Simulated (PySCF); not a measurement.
## Finite-field polarisability of In⁺ (indium, charge +1)

[Kr] 4d10 5s2, closed-shell 1S. All numbers are calculated (PySCF 2.14, scalar relativity through the core potential, in def2-QZVPPD with the def2 core potential (28 electrons) (8s6p5d4f1g, 88 functions)). Frozen: 4s2 4p6 4d10. Energy changes in a uniform field (μhartree):

```json
{"axis": "x", "F (au)": "0.0026", "HF": "-100.181", "MP2": "-97.002", "CCSD": "-94.627", "CCSD(T)": "-94.627"}
{"axis": "x", "F (au)": "0.0052", "HF": "-400.809", "MP2": "-388.091", "CCSD": "-378.601", "CCSD(T)": "-378.601"}
```

Problem. Derive α along x at CCSD(T) from the two fields.

Solution. With ΔE = −αF²/2 − γF⁴/24, α = −(16 ΔE(F) − ΔE(2F))/(6F²) = 27.99 bohr³.

Problem. And the mean polarisability at each level?

Solution. HF 29.64, MP2 28.70, CCSD 27.99, CCSD(T) 27.99 bohr³.

The PySCF run behind this needed 12 s of wall time on one thread of Arm Neoverse V2. The host was shared with other jobs. Work shared with other runs, such as the integrals, isn't counted.
